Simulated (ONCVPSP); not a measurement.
**actinium: excitation energies, all-electron against ONCV**

| Property | Result |
| --- | --- |
| Element | Ac (Z = 89) |
| Generator | ONCVPSP 4.0.1 |
| Type | optimised norm-conserving Vanderbilt (ONCV) |
| Functional | revPBE |
| Relativity | non-relativistic |
| Frozen core | [Xe] 4f14 5d10 |
| Valence charge | 11 |
| Reference configuration | 6s2 6p6 6d1 7s1.5 (charge +0.5) |
| Partial waves | 6s+7s: rc 3.00 bohr, ncon 4, nbas 7, qcut 4.8 1/bohr, 2 projectors; 6p: rc 2.20 bohr, ncon 3, nbas 7, qcut 4.1 1/bohr, 2 projectors, debl 2.1 Ha; 6d: rc 3.30 bohr, ncon 5, nbas 10, qcut 4.2 1/bohr, 3 projectors, debl 2.7 Ha; f scattering state at 0.07 Ha: rc 2.85 bohr, ncon 3, nbas 7, qcut 3.4 1/bohr, 3 projectors, debl 1.1 Ha |
| Local potential | polynomial inside 1.40 bohr (lpopt 5, dvloc0 0 Ha) |
| Core correction | none |

In the f channel the program set the typed energies aside and used -0.295, 0.805, 1.905 Ha.

Energies are relative to the spin-unpolarised reference configuration 6s2 6p6 6d1 7s1.5; without spin polarisation the order of configurations can differ from experiment.

Give the all-electron excitation energy and the error of the potential for: 6s2 6p6 6d1 7s2; 6s2 6p6 6d1 7s1; 6s2 6p6 6d1 7s0; 6s2 6p6 6d1.5 7s1.5.

```
valence configuration  charge  ΔE all-electron (eV)  error AE − PS (meV)
      6s2 6p6 6d1 7s2       0                -2.146                 -0.1
      6s2 6p6 6d1 7s1      +1                 3.193                 -0.1
      6s2 6p6 6d1 7s0      +2                12.950                 -1.0
  6s2 6p6 6d1.5 7s1.5       0                -2.255                 -1.1
```

Note: ghosts flagged at negative energy: s at -180.3 eV; GHOST(+) flagged for p at 7.2 eV, d at 164.5 eV. A true bound ghost makes a file unfit for plane-wave use.

The ONCVPSP run behind this took 5.3 s on one thread (processor not recorded).
